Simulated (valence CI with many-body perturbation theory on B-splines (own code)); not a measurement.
# Missing levels of Lv¹⁰²⁺

Method: relativistic CI+MBPT: four valence electrons over a frozen Dirac-Fock core [Ne], radial functions for each j: 11 s, 11 p, 9 d, 7 f, 5 g, 2 h, 1 i, with the one-electron correlation potential Σ1 (screened to all orders), the two-electron term Σ2, the three-electron term Σ3, Breit, model QED; selected single and double excitations, second order for the rest (own B-spline code, finite nucleus).

The last digits are not significant, and no measured levels were compared; by estimate large intervals hold to a few tenths of a per cent, small ones and those within an open d or f shell to about a per cent. The start configuration was taken from a lighter ion of the sequence.

| Level | E (eV) |
| --- | --- |
| (3s^2 3p1/2^2) J=0 | 0.0 |
| (3s^2 3p1/2 3p3/2) J=1 | ? |
| (3s^2 3p1/2 3p3/2) J=2 | 3683.1 |
| (3s 3p1/2^2 3p3/2) J=2 | 4002.9 |
| (3s 3p1/2^2 3p3/2) J=1 | 4043.0 |
| (3s^2 3p1/2 3d3/2) J=2 | 4059.6 |
| (3s^2 3p1/2 3d3/2) J=1 | 4156.9 |
| (3s 3p1/2^2 3d3/2) J=1 | 4402.7 |
| (3s 3p1/2^2 3d3/2) J=2 | 4417.5 |
| (3s^2 3p1/2 3d5/2) J=2 | 4736.3 |
| (3s^2 3p1/2 3d5/2) J=3 | 4741.8 |
| (3s 3p1/2^2 3d5/2) J=3 | ? |
| (3s 3p1/2^2 3d5/2) J=2 | ? |
| (3s^2 3p3/2^2) J=2 | ? |
| (3s^2 3p3/2^2) J=0 | 7411.3 |
| (3s 3p1/2 3p3/2^2) J=2 [a] | 7652.3 |
| (3s 3p1/2 3p3/2^2) J=3 | 7687.2 |
| (3s 3p1/2 3p3/2^2) J=0 | ? |
| (3s 3p1/2 3p3/2^2) J=2 [b] | ? |
| (3s 3p1/2 3p3/2^2) J=1 [a] | 7731.6 |

Levels are named by their leading jj configuration (3d3/2^4 stands for four electrons in 3d with j = 3/2), which in mixed levels can hold well under half, so a name can repeat and another be missing. Letters in brackets count levels of one name in rising energy.

Q: The levels stand in rising order. What does the calculation give for the missing energies?

A: (3s^2 3p1/2 3p3/2) J=1 3670.4; (3s 3p1/2^2 3d5/2) J=3 5070.1; (3s 3p1/2^2 3d5/2) J=2 5098.9; (3s^2 3p3/2^2) J=2 7375.0; (3s 3p1/2 3p3/2^2) J=0 7702.1; (3s 3p1/2 3p3/2^2) J=2 [b] 7726.1.

Cost: the run behind this took 3.8 min of wall time on one thread of Arm Neoverse V1. The host was shared, so the time is rough.
